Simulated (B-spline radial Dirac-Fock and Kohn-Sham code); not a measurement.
Diagram lines of Es²⁺

System: the Es²⁺ ion, [Rn] 5f11, inside a Watson sphere of charge -2 and radius 3 Å (a model of the Madelung potential; inside it an electron's potential energy is raised by 9.6 eV).

Input of the calculation (task.json; shells as n, l, electrons):

```json
{"items": [{
  "Z": 99,
  "q": 2,
  "cfg": [[1, 0, 2], [2, 0, 2], [2, 1, 6], [3, 0, 2], [3, 1, 6], [3, 2, 10], [4, 0, 2], [4, 1, 6], [4, 2, 10], [4, 3, 14], [5, 0, 2], [5, 1, 6], [5, 2, 10], [5, 3, 11], [6, 0, 2], [6, 1, 6]],
  "A": 252,
  "rrms": 5.8505,
  "watson": [-2, 3.0],
  "do": ["binding"]
}]}
```

Launch: `python xray_run.py task.json out`

Model: ΔSCF Dirac-Fock with Breit, self-energy and vacuum polarisation, finite nucleus, configuration average. Program: a radial atomic solver. A line energy is the difference of two single-hole energies; the list is a selection of electric-dipole transitions between resolved j subshells. Correlation energy is missing from these numbers.

```csv
line,energy (keV),wavelength (Å)
Kβ2' (K-N3),137.053,0.090465
Kβ2'' (K-N2),136.699,0.090698
Kβ1 (K-M3),133.123,0.093135
Kβ3 (K-M2),131.826,0.094051
Kα1 (K-L3),118.010,0.10506
Kα2 (K-L2),112.528,0.11018
Lγ4 (L1-O3),26.524,0.46745
Lγ6 (L2-O4),25.717,0.48211
Lγ3 (L1-N3),25.452,0.48712
Lγ2 (L1-N2),25.099,0.49399
Lγ1 (L2-N4),24.831,0.49931
Lγ5 (L2-N1),23.976,0.51712
Lβ3 (L1-M3),21.523,0.57606
Lβ1 (L2-M4),21.245,0.58358
Lβ5 (L3-O5),20.249,0.61230
Lβ4 (L1-M2),20.226,0.61301
Lβ7 (L3-O1),19.944,0.62166
Lβ2 (L3-N5),19.413,0.63867
Lβ15 (L3-N4),19.350,0.64076
Lη (L2-M1),18.876,0.65684
Lβ6 (L3-N1),18.494,0.67039
Lα1 (L3-M5),16.012,0.77431
Lα2 (L3-M4),15.764,0.78651
Lℓ (L3-M1),13.394,0.92565
Mγ (M3-N5),4.2993,2.8838
Mζ1 (M5-N3),3.0307,4.0909
Mζ2 (M4-N2),2.9256,4.2379
```
